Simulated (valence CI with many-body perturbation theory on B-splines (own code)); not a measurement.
**Forbidden lines of Rf XXXII**

Calculated by valence CI with perturbative core correlation (CI+MBPT): five valence electrons over a frozen Dirac-Fock core [Xe] 4f14, radial functions for each j: 7 s, 7 p, 8 d, 6 f, 4 g, 1 h, with the one-electron correlation potential Σ1 (screened to all orders), the two-electron term Σ2, the three-electron term Σ3, Breit, model QED; selected single and double excitations, second order for the rest, scaled by the run's own slope (own B-spline code, finite nucleus).

No measured spectrum was set against this ion. As an estimate, large intervals hold to a few tenths of a per cent, small ones and those within an open d or f shell to about a per cent. Excitations out of the core, of the other parity, are not computed and may begin above about 109 eV (a cautious bound); beyond it only levels of the ground parity were kept, without lifetimes.

Lines 1 to 50 of 120 in falling wavelength, among levels below 875650 cm⁻¹, chosen from the decays that carry over 1 % of a level's rate. Wavelengths and rates use the calculated energies. Electric multipoles are in the length gauge, E1 and E2 with the static RPA response of the core. S is in atomic units (e²a₀⁴ for E2 and M2, e²a₀⁶ for E3), for M1 in squared Bohr magnetons. Weak lines are less certain than strong ones. Lines between different terms over intervals too small for the method are left out, as are lines whose strength nearly cancels.

Levels are named by their leading jj configuration (3d3/2^4 stands for four electrons in 3d with j = 3/2), which in mixed levels can hold well under half, so a name can repeat and another be missing. Letters in brackets count levels of one name in rising energy.

| λ vac (Å) | Upper | Lower | Type | A (s⁻¹) | S (a.u.) |
| --- | --- | --- | --- | --- | --- |
| 14960 | (5d3/2^3 5d5/2^2) J=11/2 | (5d3/2^3 5d5/2^2) J=7/2 [a] | E2 | 4.74e-07 | 3.81e-03 |
| 10460 | (5d3/2^3 5d5/2^2) J=9/2 | (5d3/2^3 5d5/2^2) J=11/2 | M1 | 6.53e+00 | 2.77e+00 |
| 6155 | (5d3/2^3 5d5/2^2) J=9/2 | (5d3/2^3 5d5/2^2) J=7/2 [a] | M1 | 3.79e+01 | 3.28e+00 |
| 4942 | (5d3/2^3 5d5/2^2) J=5/2 [b] | (5d3/2^3 5d5/2^2) J=3/2 [a] | M1 | 5.52e+01 | 1.48e+00 |
| 3546 | (5d3/2^3 5d5/2^2) J=1/2 | (5d3/2^3 5d5/2^2) J=3/2 [a] | M1 | 4.36e+02 | 1.44e+00 |
| 3017 | (5d3/2^3 5d5/2^2) J=7/2 [b] | (5d3/2^3 5d5/2^2) J=7/2 [a] | M1 | 6.30e+01 | 5.13e-01 |
| 2075 | (5d3/2^3 5d5/2^2) J=3/2 [b] | (5d3/2^3 5d5/2^2) J=5/2 [b] | M1 | 1.77e+02 | 2.35e-01 |
| 2001 | (5d3/2^3 5d5/2^2) J=5/2 [b] | (5d3/2^3 5d5/2^2) J=5/2 [a] | M1 | 8.06e+02 | 1.44e+00 |
| 1560 | (5d3/2^2 5d5/2^3) J=3/2 [c] | (5d3/2^2 5d5/2^3) J=5/2 [c] | M1 | 9.70e+02 | 5.46e-01 |
| 1462 | (5d3/2^3 5d5/2^2) J=3/2 [b] | (5d3/2^3 5d5/2^2) J=3/2 [a] | M1 | 5.40e+02 | 2.50e-01 |
| 1043 | (5d3/2^2 5d5/2^3) J=5/2 [d] | (5d3/2^2 5d5/2^3) J=5/2 [b] | M1 | 1.68e+03 | 4.25e-01 |
| 1019 | (5d3/2^3 5d5/2^2) J=3/2 [b] | (5d3/2^3 5d5/2^2) J=5/2 [a] | M1 | 4.12e+02 | 6.46e-02 |
| 851.4 | (5d3/2^2 5d5/2^3) J=5/2 [d] | (5d3/2^2 5d5/2^3) J=7/2 [a] | M1 | 1.74e+03 | 2.38e-01 |
| 800.7 | (5d3/2^2 5d5/2^3) J=1/2 [a] | (5d3/2^3 5d5/2^2) J=3/2 [b] | M1 | 1.20e+04 | 4.58e-01 |
| 765.0 | (5d3/2^2 5d5/2^3) J=3/2 [a] | (5d3/2^3 5d5/2^2) J=3/2 [b] | M1 | 6.07e+03 | 4.03e-01 |
| 756.1 | (5d3/2^2 5d5/2^3) J=5/2 [b] | (5d3/2^3 5d5/2^2) J=3/2 [b] | M1 | 6.83e+03 | 6.56e-01 |
| 694.2 | (5d3/2 5d5/2^4) J=11/2 | (5d3/2^2 5d5/2^3) J=9/2 [c] | M1 | 2.48e+03 | 3.69e-01 |
| 652.2 | (5d3/2^2 5d5/2^3) J=5/2 [c] | (5d3/2^3 5d5/2^2) J=3/2 [b] | M1 | 3.72e+04 | 2.30e+00 |
| 638.8 | (5d3/2^2 5d5/2^3) J=9/2 [a] | (5d3/2^3 5d5/2^2) J=7/2 [b] | M1 | 1.49e+04 | 1.44e+00 |
| 629.6 | (5d3/2^2 5d5/2^3) J=7/2 [a] | (5d3/2^3 5d5/2^2) J=5/2 [b] | M1 | 2.59e+04 | 1.92e+00 |
| 629.1 | (5d3/2^2 5d5/2^3) J=5/2 [a] | (5d3/2^3 5d5/2^2) J=3/2 [a] | M1 | 6.80e+03 | 3.77e-01 |
| 615.9 | (5d3/2^2 5d5/2^3) J=5/2 [a] | (5d3/2^3 5d5/2^2) J=7/2 [a] | M1 | 1.79e+04 | 9.32e-01 |
| 612.4 | (5d3/2 5d5/2^4) J=3/2 [a] | (5d3/2^2 5d5/2^3) J=1/2 [b] | M1 | 6.32e+03 | 2.15e-01 |
| 607.6 | (5d3/2^3 5d5/2^2) J=5/2 [a] | (5d3/2^4 5d5/2) J=5/2 | M1 | 1.42e+05 | 7.07e+00 |
| 605.6 | (5d3/2^2 5d5/2^3) J=1/2 [a] | (5d3/2^3 5d5/2^2) J=1/2 | M1 | 5.49e+04 | 9.05e-01 |
| 601.6 | (5d3/2^2 5d5/2^3) J=7/2 [a] | (5d3/2^3 5d5/2^2) J=9/2 | M1 | 3.64e+04 | 2.35e+00 |
| 597.6 | (5d3/2^2 5d5/2^3) J=1/2 [b] | (5d3/2^3 5d5/2^2) J=3/2 [b] | M1 | 4.55e+03 | 7.20e-02 |
| 585.9 | (5d3/2^2 5d5/2^3) J=11/2 | (5d3/2^3 5d5/2^2) J=9/2 | M1 | 1.61e+04 | 1.44e+00 |
| 585.0 | (5d3/2^2 5d5/2^3) J=3/2 [a] | (5d3/2^3 5d5/2^2) J=1/2 | M1 | 1.35e+04 | 4.00e-01 |
| 585.0 | (5d3/2^2 5d5/2^3) J=5/2 [b] | (5d3/2^3 5d5/2^2) J=7/2 [b] | M1 | 1.71e+04 | 7.60e-01 |
| 580.3 | (5d3/2 5d5/2^4) J=7/2 [a] | (5d3/2^2 5d5/2^3) J=5/2 [c] | M1 | 2.73e+04 | 1.58e+00 |
| 576.6 | (5d3/2^2 5d5/2^3) J=9/2 [a] | (5d3/2^3 5d5/2^2) J=9/2 | M1 | 1.36e+03 | 9.66e-02 |
| 575.1 | (5d3/2 5d5/2^4) J=5/2 [a] | (5d3/2^2 5d5/2^3) J=3/2 [a] | M1 | 3.19e+04 | 1.35e+00 |
| 572.5 | (5d3/2 5d5/2^4) J=9/2 | (5d3/2^2 5d5/2^3) J=7/2 [c] | M1 | 2.16e+04 | 1.50e+00 |
| 564.0 | (5d3/2 5d5/2^4) J=3/2 [a] | (5d3/2^2 5d5/2^3) J=5/2 [c] | M1 | 2.90e+04 | 7.72e-01 |
| 560.2 | (5d3/2 5d5/2^4) J=7/2 [a] | (5d3/2^2 5d5/2^3) J=9/2 [b] | M1 | 2.44e+04 | 1.27e+00 |
| 558.9 | (5d3/2^2 5d5/2^3) J=3/2 [a] | (5d3/2^3 5d5/2^2) J=5/2 [b] | M1 | 4.80e+04 | 1.24e+00 |
| 554.8 | (5d3/2^2 5d5/2^3) J=11/2 | (5d3/2^3 5d5/2^2) J=11/2 | M1 | 9.39e+04 | 7.14e+00 |
| 554.2 | (5d3/2^2 5d5/2^3) J=5/2 [b] | (5d3/2^3 5d5/2^2) J=5/2 [b] | M1 | 5.57e+04 | 2.11e+00 |
| 548.0 | (5d3/2^2 5d5/2^3) J=7/2 [a] | (5d3/2^3 5d5/2^2) J=7/2 [a] | M1 | 5.93e+04 | 2.89e+00 |
| 546.4 | (5d3/2^2 5d5/2^3) J=9/2 [a] | (5d3/2^3 5d5/2^2) J=11/2 | M1 | 3.63e+04 | 2.20e+00 |
| 539.1 | (5d3/2 5d5/2^4) J=11/2 | (5d3/2^2 5d5/2^3) J=9/2 [b] | M1 | 2.18e+04 | 1.52e+00 |
| 538.2 | (5d3/2^2 5d5/2^3) J=9/2 [b] | (5d3/2^3 5d5/2^2) J=7/2 [b] | M1 | 1.63e+04 | 9.40e-01 |
| 529.9 | (5d3/2^2 5d5/2^3) J=5/2 [a] | (5d3/2^3 5d5/2^2) J=5/2 [a] | M1 | 2.62e+05 | 8.66e+00 |
| 527.7 | (5d3/2^2 5d5/2^3) J=7/2 [b] | (5d3/2^3 5d5/2^2) J=7/2 [b] | M1 | 1.88e+04 | 8.18e-01 |
| 527.2 | (5d3/2^2 5d5/2^3) J=9/2 [a] | (5d3/2^3 5d5/2^2) J=7/2 [a] | M1 | 5.69e+04 | 3.09e+00 |
| 523.8 | (5d3/2^3 5d5/2^2) J=7/2 [a] | (5d3/2^4 5d5/2) J=5/2 | M1 | 6.75e+04 | 2.88e+00 |
| 520.8 | (5d3/2^2 5d5/2^3) J=5/2 [c] | (5d3/2^3 5d5/2^2) J=7/2 [b] | M1 | 5.46e+04 | 1.72e+00 |
| 517.3 | (5d3/2^2 5d5/2^3) J=1/2 [a] | (5d3/2^3 5d5/2^2) J=3/2 [a] | M1 | 1.37e+05 | 1.41e+00 |
| 517.1 | (5d3/2 5d5/2^4) J=7/2 [a] | (5d3/2^2 5d5/2^3) J=5/2 [b] | M1 | 4.83e+04 | 1.98e+00 |

Time and hardware: the run behind this took 13 min of wall time on one thread of Intel Xeon at 2.3 GHz. The host was shared with other jobs.
